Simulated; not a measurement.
Isolated molecules relaxed with PBE0-D4/def2-TZVP; ΔE leaves out vibrations. CCSD(T)/CBS adds triple-zeta CCSD(T) − MP2 to the extrapolated MP2 energy (def2 sets, frozen cores). DFT in def2-TZVPP. Each species was taken in one conformer, which may not be the lowest.

Reaction (cleavage of the Si–B bond): `CB(O)[SiH3]` + `NC[SiH2]S` → `NC[SiH2]S[SiH3]` + `CBO`

Is it downhill or uphill in electronic energy at CCSD(T)/CBS, and by how much? (Best estimate.)

Computed: Downhill: ΔE = -86.8 kJ/mol.

What do these levels give: r2SCAN-D4, ωB97X-V, B2PLYP, PBE, PBE0, MP2/def2-QZVPP? (An estimate is asked.)

The calculation gave: r2SCAN-D4 -86.0, ωB97X-V -83.0, B2PLYP -84.5, PBE -75.5, PBE0 -79.7, MP2/def2-QZVPP -96.6 kJ/mol.

Largest T1 diagnostic among the species: 0.013.

The D4 term adds −7.2 kJ/mol with B3LYP and −4.0 kJ/mol with PBE0; it sums over pairs of atoms, weighted by their polarisabilities, and B3LYP, whose exchange is more repulsive, gets the larger term. From PBE to PBE0 (25 % exact exchange), in def2-TZVPP and without D4, ΔE moves by −4.2 kJ/mol.

B3LYP here is the variant with VWN-RPA as its local correlation; programs differ in this.

Wall-clock times of runs on species here: PBE0-D4/def2-TZVP vibrational analysis (2 runs), 39 s to 3.1 min each. They ran on 2 threads of Intel Xeon Platinum 8259CL (where recorded). Some shared hosts; development build.
